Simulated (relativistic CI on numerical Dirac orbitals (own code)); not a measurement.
**Electric-dipole lines of Mt89+**

These numbers are calculated, not measured: Dirac-Coulomb-Breit CI, separate exchange-only KLI orbitals for each configuration, QED by a radiative potential, unscaled Slater integrals (own radial code, finite nucleus).

CI space (outside the closed core [Ne]): 3s²3p⁶3d², 3s²3p⁵3d³, 3s3p⁶3d³, 3s²3p⁶3d4s, 3s²3p⁶3d4p, 3s²3p⁶3d4d, 3s²3p⁵3d²4s, 3s²3p⁶3d4f, 3s²3p⁶4s², 3s²3p⁵3d²4p, 3s²3p⁶4s4p, 3p⁶3d⁴, 3p⁵3d⁵, 3p⁵3d⁴4s. Double excitations out of closed p, d and f shells are left out; levels of such configurations are missing from the list, as are those of other unlisted configurations, and high levels can miss mixing partners. These lack a partner that the ground configuration has and come out too high: 3s²3p⁵3d²4p.

| λ vac (nm) | Lower | Upper | A (s⁻¹) | gf | Branching (%) |
| --- | --- | --- | --- | --- | --- |
| 0.23263 | 3s²3p⁶3d² ³F3 [3] | 3s²3p⁵3d²4s ³F°3 [191] | 1.52e+14 | 8.64e-01 | 82.0 |
| 0.23264 | 3s²3p⁶3d² ³F2 [1] | 3s²3p⁵3d²4s ³G°3 [169] | 2.44e+14 | 1.38e+00 | 99.8 |
| 0.23273 | 3s²3p⁶3d² ³F2 [1] | 3s²3p⁵3d²4s ³F°2 [168] | 2.19e+14 | 8.90e-01 | 99.7 |
| 0.23283 | 3s²3p⁶3d² ³F3 [3] | 3s²3p⁵3d²4s ³G°4 [190] | 1.93e+14 | 1.41e+00 | 98.5 |
| 0.23322 | 3s²3p⁶3d² ¹G4 [6] | 3s²3p⁵3d²4s ¹H°5 [197] | 1.82e+14 | 1.63e+00 | 99.7 |
| 0.41011 | 3s²3p⁶3d² ³F2 [1] | 3s²3p⁵3d³ ³D°1 [83] | 1.64e+14 | 1.24e+00 | 72.4 |
| 0.41127 | 3s²3p⁶3d² ³F3 [3] | 3s²3p⁵3d³ ¹G°4 [94] | 3.94e+13 | 9.00e-01 | 21.2 |
| 0.41217 | 3s²3p⁶3d² ³F3 [3] | 3s²3p⁵3d³ ³F°3 [93] | 6.52e+13 | 1.16e+00 | 47.3 |
| 0.41246 | 3s²3p⁶3d² ³P2 [5] | 3s²3p⁵3d³ ³S°1 [95] | 1.41e+14 | 1.08e+00 | 72.5 |
| 0.41249 | 3s²3p⁶3d² ¹G4 [6] | 3s²3p⁵3d³ ¹F°3 [97] | 1.27e+14 | 2.27e+00 | 88.6 |
| 0.41352 | 3s²3p⁶3d² ³P1 [9] | 3s²3p⁵3d³ ³D°2 [96] | 1.04e+14 | 1.33e+00 | 70.0 |
| 0.41369 | 3s²3p⁶3d² ³F3 [3] | 3s²3p⁵3d³ ³D°2 [92] | 1.23e+14 | 1.57e+00 | 92.2 |
| 0.41427 | 3s²3p⁶3d² ¹G4 [6] | 3s²3p⁵3d³ ¹G°4 [94] | 1.47e+14 | 3.40e+00 | 78.8 |
| 0.41455 | 3s²3p⁶3d² ³P2 [5] | 3s²3p⁵3d³ ³F°3 [93] | 7.23e+13 | 1.30e+00 | 52.5 |
| 0.41554 | 3s²3p⁶3d² ³F4 [15] | 3s²3p⁵3d³ ³G°5 [122] | 1.14e+14 | 3.25e+00 | 99.8 |
| 0.41561 | 3s²3p⁶3d² ³F4 [15] | 3s²3p⁵3d³ ³F°4 [121] | 1.14e+14 | 2.65e+00 | 99.9 |
| 0.41910 | 3s²3p⁶3d² ³F2 [1] | 3s²3p⁵3d³ ³F°2 [82] | 9.27e+13 | 1.22e+00 | 99.8 |
| 0.42649 | 3s²3p⁵3d³ ³H°6 [14] | 3s3p⁶3d³ ³G5 [102] | 1.26e+14 | 3.79e+00 | 59.5 |
| 0.42650 | 3s²3p⁵3d³ ³I°7 [40] | 3s3p⁶3d³ ³H6 [132] | 1.23e+14 | 4.38e+00 | 58.4 |
| 0.42773 | 3s²3p⁵3d³ ³F°3 [8] | 3s3p⁶3d³ ³D2 [85] | 1.48e+14 | 2.03e+00 | 69.6 |
| 0.42776 | 3s²3p⁵3d³ ³G°5 [16] | 3s3p⁶3d³ ³G4 [101] | 9.87e+13 | 2.44e+00 | 46.9 |
| 0.42786 | 3s²3p⁵3d³ ⁵G°6 [38] | 3s3p⁶3d³ ⁵F5 [129] | 1.17e+14 | 3.54e+00 | 55.7 |
| 0.42828 | 3s²3p⁵3d³ ⁵G°4 [12] | 3s3p⁶3d³ ⁵F3 [98] | 1.12e+14 | 2.16e+00 | 53.3 |
| 1.2385 | 3s²3p⁶3d² ³F3 [3] | 3s²3p⁵3d³ ³F°3 [62] | 4.91e+12 | 7.90e-01 | 63.1 |
| 1.2415 | 3s²3p⁶3d² ¹G4 [6] | 3s²3p⁵3d³ ¹F°3 [67] | 8.64e+12 | 1.40e+00 | 97.5 |
| 1.2481 | 3s²3p⁶3d² ³F3 [3] | 3s²3p⁵3d³ ³D°2 [59] | 7.19e+12 | 8.40e-01 | 92.2 |
| 1.2524 | 3s²3p⁶3d² ³F2 [1] | 3s²3p⁵3d³ ³F°2 [33] | 7.22e+12 | 8.49e-01 | 99.6 |
| 1.2563 | 3s²3p⁶3d² ¹G4 [6] | 3s²3p⁵3d³ ¹G°4 [65] | 9.06e+12 | 1.93e+00 | 91.0 |
| 1.2580 | 3s²3p⁶3d² ³F2 [1] | 3s²3p⁵3d³ ³G°3 [31] | 7.67e+12 | 1.27e+00 | 99.3 |
| 1.2706 | 3s²3p⁶3d² ³F4 [15] | 3s²3p⁵3d³ ³F°4 [77] | 7.78e+12 | 1.69e+00 | 99.6 |

Terms are leading LS components. Brackets give the number of a level in order of energy, since labels repeat. The list gives strong lines, with weight on those to low levels, without lines whose two gauges differ by over a factor of 2.5, among the lowest 200 of 1170 levels, so that lines to higher ones, which can be the strongest, are missing. Levels whose partners in the same complex of configurations lie outside the list can be far off, and so can their lines. Rates are taken at the computed energies, electric ones in the length gauge.

At this charge energies of transitions that change n are usually good to better than 1 %, and those within a shell (Δn = 0) to a few per cent.

LS names give the leading component of a level, which can be under half, so a name can repeat, a term be missing and a line seem to break the LS rules.

Run time: the calculation behind this needed 0.6 s on one thread of Intel Xeon 6975P-C (Granite Rapids). The host was shared, so the time is rough.
